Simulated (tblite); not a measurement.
Compound: C7H12SSi.
Geometry (GFN2-xTB, Å), atoms numbered from 1 in this order:
```xyz
21
C7H12SSi angstrom
C      0.0145   -2.5472   -0.1588
C     -0.1764   -1.3663   -0.2322
C     -0.3770    0.0584   -0.3573
C     -0.2564    0.4775   -1.8243
Si     1.0342    0.9330    0.6829
C      2.6995    0.3491   -0.0030
C     -1.6333    0.5108    0.2782
C     -2.2079   -0.3380    1.3597
S     -2.3559    1.9131   -0.1463
H      0.1622   -3.5839   -0.0984
H     -0.2892    1.5599   -1.9173
H     -1.0871    0.0642   -2.3962
H      0.6726    0.1073   -2.2511
H      0.8430    2.3749    0.5350
H      0.8681    0.5100    2.0782
H      2.7629   -0.7353   -0.0211
H      2.8709    0.7095   -1.0130
H      3.5078    0.7203    0.6180
H     -2.6435   -1.2357    0.9166
H     -2.9854    0.1989    1.8972
H     -1.4328   -0.6635    2.0528
```

Computed values, GFN2-xTB/tblite, gas phase, harmonic and unscaled. Against measured fundamentals such values can be off by several per cent, at times by over 20. Modes of hydrogen on silicon can be 10 to 20 % off. One conformer, not necessarily the lowest.

Harmonic wavenumbers (cm⁻¹): 47.6, 54.9, 97.9, 123.8, 127.8, 130.0, 153.9, 172.0, 192.9, 240.3, 250.5, 341.8, 377.5, 401.0, 444.4, 453.8, 470.5, 575.5, 591.0, 639.6, 666.2, 689.2, 750.0, 759.1, 784.9, 824.2, 837.6, 893.8, 964.5, 985.2, 1074.9, 1094.2, 1158.9, 1221.4, 1273.2, 1366.1, 1385.6, 1405.1, 1454.5, 1460.8, 1472.1, 1476.7, 1487.4, 1498.6, 2239.6, 2269.4, 2288.8, 2981.4, 3008.0, 3010.7, 3036.9, 3038.5, 3040.9, 3042.1, 3045.4, 3055.8, 3394.2.

A = 1512, B = 919.7, C = 757.2 MHz; mass 156.043 u (most abundant isotopes); point group C1, symmetry number 1.

Task: Zero-point energy?

Result: ½Σν̃ = 35161 cm⁻¹ = 100.53 kcal/mol.

Task: What is S at 273.15 K and 1 bar for an ideal gas of classical rigid rotors and harmonic oscillators?

Result: Translation 40.64, rotation 29.84, vibration 38.69: S = 109.2 cal/(mol K).

Task: And Cp and H(273.15 K) − H(0)?

Result: Cp = 46.15 cal/(mol K), of which vibrations give 38.21 (their classical limit is 57 R = 113.3); H(273.15 K) − H(0) = 7.75 kcal/mol without the zero-point energy, 5.58 from vibrations.

Task: Blend soft modes into free rotors: weight 1/[1 + (100 cm⁻¹/ν̃)⁴] for the oscillator and the rest for a rotor with moment μB/(μ + B), μ = h/(8π²ν), B = 10⁻⁴⁴ kg m². What vibrational entropy results?

Result: 36.00 cal/(mol K) in place of 38.69, which changes −T·S at 273.15 K by +0.73 kcal/mol.

Task: Which modes carry the vibrational entropy at 273.15 K?

Result: 47.6 cm⁻¹: 4.74; 54.9 cm⁻¹: 4.46; 97.9 cm⁻¹: 3.33; 123.8 cm⁻¹: 2.87; 127.8 cm⁻¹: 2.81; 130.0 cm⁻¹: 2.78 cal/(mol K); the other 51 give 17.70 together.

Hindered rotation and anharmonicity are outside this model. Other conformers, if any are populated, would add a mixing term that is left out. The structure is chiral; the term R ln 2 for an equal mix with its mirror image is left out.

The GFN2-xTB harmonic vibrations run behind this (21 atoms in its input) needed 2 s (wall time) on one thread of Arm Neoverse N1, with a peak memory of 0.18 GiB. The host was shared, so the time is rough.
